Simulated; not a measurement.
Relative stability

The two ends of one reaction step of C$_{2}$H$_{4}$BrF, closed shell (PBE0-D4/def2-TZVP).

A:

| atom | x (Å) | y (Å) | z (Å) |
| --- | --- | --- | --- |
| Br1 | -1.9435 | -0.4110 | 1.0004 |
| C2 | -0.6017 | 0.1077 | -0.3236 |
| F3 | -0.7434 | -0.6918 | -1.4141 |
| H4 | -0.8735 | 1.1240 | -0.6081 |
| C5 | 0.7816 | -0.0120 | 0.2371 |
| H6 | 0.8982 | 0.6438 | 1.0996 |
| H7 | 1.5013 | 0.2794 | -0.5324 |
| H8 | 0.9808 | -1.0399 | 0.5411 |

B:

```tsv
atom	x (Å)	y (Å)	z (Å)
Br1	-1.3791	-1.7855	2.0037
C2	-0.1610	0.6511	-0.8269
F3	-0.5386	-0.0179	-1.9133
H4	-0.8100	1.4948	-0.6182
C5	0.8869	0.2925	-0.1078
H6	1.1573	0.8787	0.7597
H7	1.4981	-0.5577	-0.3832
H8	-0.6535	-0.9560	1.0862
```

Basis: def2-TZVPP; cores frozen in the correlated methods. Filled d shells of the heavier atoms are correlated. The def2 sets are not built for correlating such inner shells, so the correlated values are less sure here. B3LYP uses VWN-RPA correlation.

Question: Which structure is lower at CCSD(T), and by how much? (Judge from chemistry; the value comes from the calculation.)

Answer: Computed: A, by 20.49 kcal/mol (electronic energy, against the other). By their contacts, A is C₂H₄BrF (CC(F)Br) and B is a complex of C₂H₃F (C=CF) + HBr.

All methods give the same order:

| method | E(B) − E(A) (kcal/mol) |
| --- | --- |
| SPW92 | 25.51 |
| PBE-D4 | 20.96 |
| BLYP-D4 | 16.90 |
| r2SCAN-D4 | 22.12 |
| B97M-V | 20.62 |
| PBE0-D4 | 23.09 |
| B3LYP-D4 | 18.97 |
| r2SCAN0-D4 | 23.55 |
| BHLYP-D4 | 21.26 |
| CAM-B3LYP-D4 | 20.44 |
| wB97X-V | 23.38 |
| wB97M-V | 21.41 |
| B2PLYP | 19.71 |
| PBE-QIDH | 24.39 |
| RPA on PBE | 20.57 |
| HF | 18.41 |
| MP2 | 22.54 |
| CCSD | 20.57 |
| CCSD(T) | 20.49 |

No T1 diagnostic of these runs exceeds 0.010.

For scale, one of the runs: CCSD(T)/def2-TZVPP, 197 basis functions, launched by `dft run in.yaml --threads 4 --pin off --events-out ev --progress --plain --max-ram 9574MiB`. Hardware: 4 CPU threads of an Intel Xeon Platinum 8259CL, shared host. Wall time 52 s; peak host memory 2.6 GiB.
